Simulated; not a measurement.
Pb3+, 79 electrons, occupied as [Xe] 4f14 5d9.75 6s1 6p0.25 (fractional occupations, a model configuration). Calculated with a radial shooting solver on a logarithmic mesh with Libxc functionals: Dirac Kohn-Sham, RPBE, spin-unpolarised, spherical densities, finite nucleus; open shells are shared between the two j in proportion to 2j + 1; Fermi nuclear charge, rms radius 5.5012 fm.

Normalised radial functions P(r) = r R(r) (large component), r in bohr:

```
   r/bohr * 5d5/2, o 7s1/2, + 6d3/2 (the largest magnitude, 0.913, reaches the edge; | marks zero, & curves that meet)
 0.001867                             &o
 0.002994                             &o
 0.004838                             &o
 0.007757                             &o
  0.01244                             &o
   0.0201                             &*
  0.03222                           o |+*
  0.05207                           o | +   *
  0.08348                             |o +     *
   0.1349                             | +o    *
   0.2163                        *  +o|
   0.3467              *         +o   |
   0.5603                             | +* o
   0.8983                             | o     +                  *
    1.452                   o         | +                      *
    2.328                 +         o |        *
    3.761            +                |*               o
     6.03                      +      *         o
    9.668                            +*o
```

5d5/2: eigenvalue -49.494 eV, 2 radial nodes at r = 0.185, 0.529 bohr, <r> = 1.29 bohr, 90 % of the charge inside 1.93 bohr. 7s1/2 (empty): eigenvalue -15.550 eV, 6 radial nodes at r = 0.0187, 0.0754, 0.194, 0.435, 0.982, 2.43 bohr, <r> = 4.32 bohr, 90 % of the charge inside 6.04 bohr. 6d3/2 (empty): eigenvalue -15.215 eV, 3 radial nodes at r = 0.180, 0.506, 1.54 bohr, <r> = 3.69 bohr, 90 % of the charge inside 5.29 bohr.

The run behind this took 0.26 s of wall time on one thread (processor not recorded).
